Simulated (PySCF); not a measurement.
Heteronuclear NMR

Molfile (atoms numbered from 1):
```
C6H12F3P
     RDKit          3D

 22 21  0  0  0  0  0  0  0  0999 V2000
    2.3076    0.7482   -0.7733 C   0  0  0  0  0  0  0  0  0  0  0  0
    1.4980    0.5535    0.2535 C   0  0  0  0  0  0  0  0  0  0  0  0
   -0.1500   -0.2014    0.0838 P   0  0  0  0  0  5  0  0  0  0  0  0
    0.5177   -1.9115   -0.4036 C   0  0  0  0  0  0  0  0  0  0  0  0
   -1.1411    0.0492   -1.4407 C   0  0  0  0  0  0  0  0  0  0  0  0
   -0.9778   -0.8261    1.5968 C   0  0  0  0  0  0  0  0  0  0  0  0
   -0.7977    1.7176    0.6193 C   0  0  0  0  0  0  0  0  0  0  0  0
   -0.3767    2.6875   -0.2322 F   0  0  0  0  0  0  0  0  0  0  0  0
   -2.1521    1.8521    0.6678 F   0  0  0  0  0  0  0  0  0  0  0  0
   -0.3664    2.1072    1.8480 F   0  0  0  0  0  0  0  0  0  0  0  0
    3.2517    1.2566   -0.6630 H   0  0  0  0  0  0  0  0  0  0  0  0
    2.0608    0.4079   -1.7655 H   0  0  0  0  0  0  0  0  0  0  0  0
    1.7365    0.9227    1.2433 H   0  0  0  0  0  0  0  0  0  0  0  0
    1.1842   -2.2909    0.3704 H   0  0  0  0  0  0  0  0  0  0  0  0
    1.0878   -1.8471   -1.3288 H   0  0  0  0  0  0  0  0  0  0  0  0
   -0.2854   -2.6327   -0.5497 H   0  0  0  0  0  0  0  0  0  0  0  0
   -0.7498    0.9242   -1.9595 H   0  0  0  0  0  0  0  0  0  0  0  0
   -2.1729    0.2519   -1.1559 H   0  0  0  0  0  0  0  0  0  0  0  0
   -1.0972   -0.8210   -2.0903 H   0  0  0  0  0  0  0  0  0  0  0  0
   -1.5487   -0.0627    2.1180 H   0  0  0  0  0  0  0  0  0  0  0  0
   -1.6343   -1.6447    1.3049 H   0  0  0  0  0  0  0  0  0  0  0  0
   -0.2047   -1.2210    2.2558 H   0  0  0  0  0  0  0  0  0  0  0  0
  1  2  2  0
  2  3  1  0
  3  4  1  0
  3  5  1  0
  3  6  1  0
  3  7  1  0
  7  8  1  0
  7  9  1  0
  7 10  1  0
  1 11  1  0
  1 12  1  0
  2 13  1  0
  4 14  1  0
  4 15  1  0
  4 16  1  0
  5 17  1  0
  5 18  1  0
  5 19  1  0
  6 20  1  0
  6 21  1  0
  6 22  1  0
M  END
```

- σ from GIAO-PBE0/pcSseg-1
- coordinates at the GFN2-xTB level
- code: PySCF 2.14.0 with density-fitted response routines
- single conformer, non-relativistic Hamiltonian, no solvent, equivalent nuclei averaged

**Question.** Where does 19F resonate?

**Answer.** 
```tsv
atoms	environment	σ (ppm)	δ (ppm)
F8/F9/F10	fluorine of a CF3 group	264.0	-77.5
```

Shieldings were converted by a linear fit to measured shifts: 19F (scatter 6.0 ppm rms, 7.0 ppm with the 5 outliers that the fit left out vs CFCl3, solution or neat liquid, with a term for F on sp3 carbon). A few per cent of atoms miss by over 2 rms, more outside the fitted compound classes.

On a 400 MHz spectrometer 19F resonates near 376.4 MHz, so 1 ppm is 376.4 Hz.

**Question.** What are the 31P shifts?

**Answer.** 
| atoms | environment | σ (ppm) | δ (ppm) |
| --- | --- | --- | --- |
| P3 | phosphorus bonded to 5 C | 446.1 | -99.5 |

Shieldings were converted by a linear fit to measured shifts: 31P: δ = 270.09 − 0.828σ (rms 18.1 ppm, 64 shifts vs H3PO4, solution or neat liquid). A few per cent of atoms miss by over 2 rms, more outside the fitted compound classes.

On a 400 MHz spectrometer 31P resonates near 161.9 MHz, so 1 ppm is 161.9 Hz.

The PBE0/pcSseg-1 NMR shielding run behind this (22 atoms in its input) needed 66 s (wall time) on one thread (processor not recorded).
